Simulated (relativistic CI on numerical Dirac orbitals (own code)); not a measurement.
**Ac86+: computed level list**

Computed by Dirac-Coulomb-Breit CI, separate exchange-only KLI orbitals for each configuration, model QED, unscaled Slater integrals (own radial code, finite nucleus).

CI space (outside the closed core 1s2): 2s, 2p, 3s, 3p, 3d, 4s, 4p, 4d, 4f, 5s, 5p, 5d, 5f, 5g, 6s, 6p, 6d. Levels of other configurations are missing.

The lowest level is 2s 2S_1/2, with 100 % of that term; Hund's rules for 2s give 2S with J = 1/2, in agreement.

```csv
No.,Configuration,Term,J,E (Ry),%,Next component (%),Lifetime (s)
1,2s,2S,1/2,0.00,100,,
2,2p,2P°,1/2,19.78,100,,6.17e-11
3,2p,2P°,3/2,281.43,100,,1.70e-14
4,3s,2S,1/2,1271.24,100,,1.22e-15
5,3p,2P°,1/2,1276.41,100,,5.57e-16
6,3p,2P°,3/2,1354.61,100,,9.98e-16
7,3d,2D,3/2,1355.44,100,,2.32e-16
8,3d,2D,5/2,1375.73,100,,2.71e-16
9,4s,2S,1/2,1702.48,100,,1.87e-15
10,4p,2P°,1/2,1704.53,100,,9.73e-16
11,4p,2P°,3/2,1737.18,100,,1.58e-15
12,4d,2D,3/2,1737.54,100,,5.29e-16
13,4f,2F°,5/2,1746.17,100,,1.17e-15
14,4d,2D,5/2,1746.17,100,,6.26e-16
15,4f,2F°,7/2,1750.28,100,,1.23e-15
16,5s,2S,1/2,1896.86,100,,3.04e-15
17,5p,2P°,1/2,1897.87,100,,1.68e-15
18,5p,2P°,3/2,1914.40,100,,2.60e-15
19,5d,2D,3/2,1914.59,100,,1.01e-15
20,5f,2F°,5/2,1919.01,100,,2.23e-15
21,5d,2D,5/2,1919.01,100,,1.20e-15
22,5g,2G,7/2,1921.12,100,,3.93e-15
23,5f,2F°,7/2,1921.13,100,,2.35e-15
24,5g,2G,9/2,1922.37,100,,4.02e-15
25,6s,2S,1/2,2000.38,100,,4.79e-15
26,6p,2P°,1/2,2000.95,100,,2.74e-15
27,6p,2P°,3/2,2010.43,100,,4.14e-15
28,6d,2D,3/2,2010.54,100,,1.73e-15
29,6d,2D,5/2,2013.09,100,,2.05e-15
```

Energies count from the lowest computed level; ° marks odd parity; lifetimes are radiative, by E1, M1, E2, M2 decay to levels of this space only.

The mean weight of the leading LS term, summed over parents, in these 29 levels is 100 %, and that of the leading jj configuration (from the same eigenvectors) 100 %.

At this charge energies of transitions that change n are usually good to better than 1 %, and those within a shell (Δn = 0) to a few per cent.

The run behind this took 0.83 s of wall time on one thread (processor not recorded).
